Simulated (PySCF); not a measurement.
Structure problem from calculated spectra and properties.

Elements present: C, H, O, S and Si. Monoisotopic mass: 175.9786 u.

| Item | Value |
| --- | --- |
| 13C NMR | chemical shifts (computed TMS as zero) by class: 93.0 (1 C), 84.6 (1 C), 46.6 (1 C), 46.0 (1 C), 4.8 (1 C) ppm [GIAO PBE0/pcSseg-1] |
| NMR, other nuclei | isotropic shieldings of nuclei other than C and H, by class: 286 (1 O), 329 (1 Si), 507 (1 S), 609 (1 S) ppm [GIAO PBE0/pcSseg-1] |
| 1H NMR | chemical shifts (computed TMS as zero) by class: 5.93 (1 H), 4.06 (1 H), 3.22 (1 H), 3.06 (1 H), 2.01 (1 H), 2.00 (3 H) ppm [GIAO PBE0/pcSseg-1] |
| Dipole | 1.48 D [PBE0/pcSseg-1] |
| Rotational structure | rotational constants A, B, C: 1.414, 0.704, 0.680 GHz [GFN2-xTB] |

Electronic properties: PySCF, gas phase, density fitting. Levels stand in brackets. One conformer (not necessarily the lowest) at the GFN2-xTB geometry, without solvent, vibrations or thermal averaging. GFN2-xTB frequencies show an imaginary mode (28i cm⁻¹), so this geometry is no minimum at that level. NMR classes are plain means over equivalent atoms (diastereotopic ones count apart unless rotation or inversion swaps them), as if these changed places fast.

Question: Which formula fits the mass and the elements?

Answer: C5H8OS2Si (calculated 175.9786). Within 0.0003 u, C4H8O2SSi2 would fit the mass too; the spectra decide.

Question: Propose a structure and show how it fits.

Answer: Numbering: `[CH3:1][C:2]#[C:3][C@@H:4]1[CH2:5][S:6][Si@@H:7]([OH:8])[S:9]1`. Its formula, C5H8OS2Si, gives 3 degrees of unsaturation: 1 ring and 2 π bonds in the structure found. 5 carbons fall into 5 classes; from least to most shielded: alkyne carbon [C2] (93.0 ppm), alkyne carbon [C3] (84.6 ppm), ring sp3 carbon bound to sulfur [C5] (46.6 ppm), ring sp3 carbon bound to sulfur [C4] (46.0 ppm), propargylic carbon [C1] (4.8 ppm). Hydrogen classes from least to most shielded: 1 H on an oxygen-bound silicon, Si7 (5.93 ppm), 1 H on an sp3 carbon bound to sulfur, C4 (4.06 ppm), 1 H on an sp3 carbon bound to sulfur, C5 (3.22 ppm), 1 H on an sp3 carbon bound to sulfur, C5 (3.06 ppm), 1 H on a silanol oxygen, O8 (2.01 ppm), 3 H on a propargylic carbon, C1 (2.00 ppm). The other shieldings belong to: 286 ppm, silanol oxygen [O8]; 329 ppm, oxygen-bound silicon [Si7]; 507 ppm, sulfur bonded to C and Si [S9]; 609 ppm, sulfur bonded to C and Si [S6]. The optimised geometry has point group C1 and is an asymmetric top. Structure: `CC#C[C@@H]1CS[Si@@H](O)S1`. Computed isomers that give other values at the same levels: `CSc1ccsc1[SiH2]O` (13C chemical shifts (computed TMS as zero) by class: 147.0 (1 C), 146.2 (1 C), 142.1 (1 C), 139.0 (1 C), 29.5 (1 C) ppm); `CSc1ccc(S[SiH3])o1` (13C chemical shifts (computed TMS as zero) by class: 152.6 (1 C), 148.8 (1 C), 116.0 (1 C), 112.4 (1 C), 17.9 (1 C) ppm); `CSc1cc(O[SiH3])cs1` (13C chemical shifts (computed TMS as zero) by class: 158.7 (1 C), 151.8 (1 C), 113.8 (1 C), 109.1 (1 C), 20.5 (1 C) ppm). The assignments are read from this structure; whether some other isomer fits the data as well wasn't checked. The mirror image fits equally.

Run times: 4 timed runs behind this (PBE0/pcSseg-1 NMR shielding; inputs of 17 atoms) took 44 to 88 s of wall time each, on one thread of Arm Neoverse V1 or Arm Neoverse V2. The hosts were shared, so the times are rough.
